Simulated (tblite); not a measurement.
C5H5ClF4.
Atom-mapped SMILES: `[F:1]/[C:2](=[CH:3]/[CH2:4][Cl:5])[CH2:6][C:7]([F:8])([F:9])[F:10]` (hydrogens: H11 on C3; H12, H13 on C4; H14, H15 on C6)

Computed geometry: GFN2-xTB, gas phase.

(1) List the bond lengths, angles and torsions at this level.

Answers

(1) 
| bond | length (pm) | order |
| --- | --- | --- |
| F1–C2 | 134.7 | single |
| C2=C3 | 132.6 | double |
| C3–C4 | 148.8 | single |
| C4–Cl5 | 180.4 | single |
| C2–C6 | 150.0 | single |
| C6–C7 | 152.3 | single |
| C7–F8, C7–F9, C7–F10 | 134.0 | single |
| C3–H11 | 108.0 | single |
| C4–H12, C4–H13 | 108.8 | single |
| C6–H14, C6–H15 | 109.2 | single |

Bonds in one row agree within 1 pm and their mean is given. Orders are formal, as drawn. A selection of angles:
| angle | degrees |
| --- | --- |
| F1–C2–C3 | 119.1 |
| F1–C2–C6 | 112.9 |
| C3–C2–C6 | 128.0 |
| C2–C3–C4 | 124.6 |
| C3–C4–Cl5 | 110.5 |
| C2–C6–C7 | 111.7 |
| C6–C7–F8 | 112.1 |
| C6–C7–F9 | 113.0 |
| F8–C7–F9 | 106.6 |
| F8–C7–F10 | 106.5 |

Torsions: F1–C2–C3–C4 -179° (antiperiplanar); C2–C3–C4–Cl5 67° (synclinal); F1–C2–C6–C7 -90°; C2–C6–C7–F8 -61° (synclinal). The mirror-image conformer, all signs reversed, is as good.

Of the pairs four or more bonds apart, Cl5···H15 is among the closest relative to their van der Waals radii: 2.66 Å, 90 % of the sum of Bondi's values. The C–C distances run from 1.326 Å (C2=C3, drawn double) to 1.523 Å (C6–C7, drawn single), a spread of 0.197 Å.

Point group: C1 (no symmetry element, even within 0.4 Å). Its GFN2-xTB frequencies are all real (lowest 34 cm⁻¹). The numbers are those of one conformer. 2 starts were optimised and ended at 0.00 and 1.68 kcal/mol (GFN2-xTB); the lowest of these is shown.

Wall times with 15 atoms in the input: GFN2-xTB harmonic vibrations run, 0.56 s; GFN2-xTB geometry optimisation, 0.91 s. They ran on one thread of Arm Neoverse V1. The times give a sense of scale, and aren't a controlled comparison. The hosts were shared with other jobs.
